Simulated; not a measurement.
Results of a calculation; reference values are marked as such.
Question: Coulomb parameter of the 5f shell of the curium ion Cm+ in the model configuration [Rn] 5f6 6d1 7s2, as a second difference U = [E(n + 0.5) + E(n - 0.5) - 2 E(n)] / (0.5)^2 with all orbitals relaxed. "Bare": the charge of the atom changes with n. "Screened": the 6d shell takes up the change at fixed total charge, which measures U(5f,5f) + U(6d,6d) - 2 U(5f,6d). Code: a radial shooting solver on a logarithmic mesh with Libxc functionals. Model: scalar-relativistic Kohn-Sham, PBE, spin-unpolarised, spherical densities, finite nucleus; Fermi nuclear charge, rms radius 5.8153 fm. Estimate both.

Answer: U(bare) = 13.034 eV, U(screened by 6d) = 2.956 eV, against the Slater integral F0(5f,5f) = 21.171 eV with frozen orbitals.

Timing: 5 timed runs behind this took 0.14 s of wall time each, on one thread (processor not recorded).
